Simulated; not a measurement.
Results of a calculation; reference values are marked as such.
All-electron atom: Fl in [Rn] 5f14 6d10 7s2 7p2 (a chosen configuration; the ground configuration is not known). Level of theory: Dirac Kohn-Sham, LDA (Slater exchange, Perdew-Wang correlation), spin-unpolarised, spherical densities, finite nucleus; open shells fill j = l - 1/2 first; Fermi nuclear charge, rms radius 6.1 fm (estimated from 0.836 A^(1/3) + 0.57 fm) (a radial shooting solver on a logarithmic mesh with Libxc functionals). Some entries of the table are withheld. Estimate them.

orbital  occ.  eigenvalue (eV)  r(max) (bohr)  <r> (bohr)
1s1/2       2        -200774.3       0.005027    0.009494
2s1/2       2        -41153.51        0.03345     0.03889
2p1/2       2        -40213.55            (1)     0.02993
2p3/2       4        -28213.87            (2)     0.04370
3s1/2       2        -11070.28        0.09667      0.1034
3p1/2       2        -10585.55        0.08755     0.09527
3p3/2       4        -7675.883         0.1115      0.1198
3d3/2       4        -6890.139        0.08411      0.1020
3d5/2       6        -6404.409        0.08991      0.1086
4s1/2       2        -3187.574         0.2143      0.2220
4p1/2       2        -2944.903         0.2082         (3)
4p3/2       4        -2110.959         0.2519         (4)
4d3/2       4        -1727.546         0.2378      0.2528
4d5/2       6        -1595.579         0.2489      0.2645
4f5/2       6        -1092.696         0.2027      0.2434
4f7/2       8        -1053.629         0.2074      0.2489
5s1/2       2        -840.7322         0.4257      0.4376
5p1/2       2        -730.2309            (5)      0.4433
5p3/2       4        -487.3290            (6)      0.5303
5d3/2       4        -325.0059         0.5254      0.5584
5d5/2       6        -291.0871         0.5481      0.5839
6s1/2       2        -158.4135         0.8379      0.8859
6p1/2       2        -117.3695         0.8751      0.9392
5f5/2       6         -98.5027         0.5842      0.6668
5f7/2       8         -91.1158         0.5964      0.6827
6p3/2       4         -64.5477          1.066       1.167
6d3/2       4         -17.2831          1.257       1.496
7s1/2       2         -13.4199            (7)       2.216
6d5/2       6         -12.9833          1.334       1.618
7p1/2       2          -5.1785          2.252       2.805
7p3/2       0          -1.5718          3.242       4.239

Answer. 
(1) 2p1/2 r(max) (bohr): 0.02145
(2) 2p3/2 r(max) (bohr): 0.03386
(3) 4p1/2 <r> (bohr): 0.2170
(4) 4p3/2 <r> (bohr): 0.2617
(5) 5p1/2 r(max) (bohr): 0.4283
(6) 5p3/2 r(max) (bohr): 0.5101
(7) 7s1/2 r(max) (bohr): 1.907

Timing: the run behind this took 0.21 s of wall time on one thread of Arm Neoverse V2. The host was shared, so the time is rough.
